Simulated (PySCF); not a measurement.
Where the electron goes

Species: Nb(NMe)F3, CH3F3NNb (singlet state).
Structure used (PBE0-D3(BJ)/def2-SVP), in Å, numbered top down from 1:
```
atom  x, y, z in Å
Nb1    0.0514    0.0107   -1.5407
N2    -0.0084   -0.0037    0.1887
C3    -0.0555   -0.0113    1.6058
H4     0.3105    0.9445    2.0171
H5    -1.0879   -0.1631    1.9642
H6     0.5700   -0.8218    2.0165
F7     1.8594    0.0219   -2.0227
F8    -0.8282    1.5650   -2.0999
F9    -0.8112   -1.5423   -2.1290
```

The calculation used TDDFT PBE0/def2-SVPD, vertical, gas phase, core orbitals frozen in the response, def2 core potentials past Kr in PySCF. Spin–orbit coupling is left out.

Frontier orbitals with the atoms that hold most of them (Löwdin shares over 4%, at most four atoms):

```json
{"orbital": "HOMO-3", "ε (eV)": "-12.03", "atoms": "F7 34%, F9 33%, F8 32%"}
{"orbital": "HOMO-2", "ε (eV)": "-11.92", "atoms": "F7 20%, F9 20%, F8 20%, N2 18%"}
{"orbital": "HOMO-1", "ε (eV)": "-8.26", "atoms": "N2 48%, Nb1 20%, C3 12%, F7 6%"}
{"orbital": "HOMO", "ε (eV)": "-8.26", "atoms": "N2 48%, Nb1 20%, C3 12%, F8 6%"}
{"orbital": "LUMO", "ε (eV)": "-1.54", "atoms": "Nb1 66%, F8 10%, F7 8%, N2 7%"}
{"orbital": "LUMO+1", "ε (eV)": "-1.54", "atoms": "Nb1 66%, F9 10%, F7 8%, N2 7%"}
{"orbital": "LUMO+2", "ε (eV)": "-0.70", "atoms": "Nb1 61%, N2 8%, C3 7%, F8 6%"}
```

Within 0.005 eV of a neighbour in this list lie HOMO-1/HOMO and LUMO/LUMO+1.

The HOMO–LUMO gap is 6.72 eV. Where does the response calculation put the lowest singlet, and from which orbitals?

S1 is at 4.73 eV (f = 0.0000), 1.99 eV below the gap, made of HOMO-1/HOMO→LUMO/LUMO+1 (≥81%). 

For S1 the Löwdin share of niobium is 20% in HOMO and 66% in LUMO.

Next come S2 at 4.98 eV (f 0.0019), HOMO-1/HOMO→LUMO/LUMO+1 (≥89%); S3 at 4.99 eV (f 0.0021), HOMO-1/HOMO→LUMO/LUMO+1 (≥89%); S4 at 5.27 eV (f 0.026), HOMO-1/HOMO→LUMO/LUMO+1 (≥68%); S5 at 5.98 eV (f 0.011), HOMO-1/HOMO→LUMO+2 (≥96%).

Orbitals of the list HOMO-3 to LUMO+2 that lie within 0.01 eV of each other are written together with a slash and their weights summed (≥ marks a lower bound); for degenerate orbitals outside that list single weights are arbitrary.

Timing: the TDDFT PBE0/def2-SVPD run behind this (9 atoms in its input) needed 84 s of wall time on one thread (processor not recorded).
